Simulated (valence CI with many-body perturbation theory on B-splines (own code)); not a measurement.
## Pa67+: calculated level list

Method: relativistic CI+MBPT: six valence electrons over a frozen Dirac-Fock core [Ar], a basis of 7 s, 7 p, 8 d, 6 f, 4 g, 1 h functions for each j, with the one-electron correlation potential Σ1 (screened to all orders), the two-electron term Σ2, the three-electron term Σ3, Breit, model QED; selected single and double excitations, second order for the rest, scaled by the run's own slope (own B-spline code, finite nucleus).

The last digits are not significant, and no measured levels were compared; by estimate large intervals hold to a few tenths of a per cent, small ones and those within an open d or f shell to about a per cent. Core correlation moves these levels by up to 13000 cm⁻¹, and in measured spectra 5 to 20 % of such shifts remained as error; rates that hang on mixing are uncertain with them. Among the levels kept, up to 680 cm⁻¹ of a level comes from second order outside the variational space, and about a tenth of that is noise between levels of different J, which matters for small intervals. The list stops below the first excitations out of the core. Only levels of the ground parity were solved; by the run's estimate the other parity begins above the list, which can be wrong where configurations are misplaced.

Levels 1 to 15 of 15, with energies above the lowest level, (3d3/2^4 3d5/2^2) J=4. "Leading %" is the weight of the configuration and term that name the level; weights of strongly mixed levels are sums over their largest components and can fall short, and the name can then belong to a minority configuration. In the jj column 3d3/2^4 stands for four electrons in 3d with j = 3/2. Lifetimes count E1, E2, E3, M1 and M2 decay at the calculated energies, and are blank where another channel may lead or the interval is too uncertain; long ones can be off by a factor of two.

```
No.  Configuration  Term  J  E (eV)  Leading %      g  Lifetime               Leading jj
  1            3d6    3F  4    0.00         43  1.204            3d3/2^4 3d5/2^2 (100 %)
  2            3d6    3P  2   11.13         36  1.220    18.9 s   3d3/2^4 3d5/2^2 (99 %)
  3            3d6    3P  0   37.85         59          61.4 ms   3d3/2^4 3d5/2^2 (98 %)
  4            3d6    5D  3  178.79         54  1.298   13.5 ns   3d3/2^3 3d5/2^3 (99 %)
  5            3d6    5D  4  178.82         47  1.177   15.8 ns   3d3/2^3 3d5/2^3 (99 %)
  6            3d6    5D  1  185.71         40  1.206   11.7 ns   3d3/2^3 3d5/2^3 (99 %)
  7            3d6    3H  6  187.62         63  1.087    442 μs  3d3/2^3 3d5/2^3 (100 %)
  8            3d6    3G  5  188.33         63  1.119   74.2 ns  3d3/2^3 3d5/2^3 (100 %)
  9            3d6    3F  2  198.88         46  0.998   25.4 ns   3d3/2^3 3d5/2^3 (99 %)
 10            3d6    3D  3  200.71         34  1.062   45.6 ns  3d3/2^3 3d5/2^3 (100 %)
 11            3d6    3P  0  211.73         55                    3d3/2^3 3d5/2^3 (98 %)
 12            3d6    1G  4  219.36         49  1.044   1.54 μs   3d3/2^3 3d5/2^3 (99 %)
 13            3d6    3P  1  221.57         74  1.271   32.1 ns  3d3/2^3 3d5/2^3 (100 %)
 14            3d6    3F  3  222.05         59  1.048   65.8 ns  3d3/2^3 3d5/2^3 (100 %)
 15            3d6    1D  2  222.20         29  1.108    204 ns   3d3/2^3 3d5/2^3 (98 %)
```

The ionisation energy to 3d5 2D_5/2 of the next ion comes out as 7866.9 eV (NIST: 7870 ± 40 eV (theoretical)). All 15 levels together are meant to be complete up to 342.23 eV.

The run behind this needed 3 min of wall time on one thread of Intel Xeon at 2.3 GHz. The host was shared with other jobs, which can slow a run.
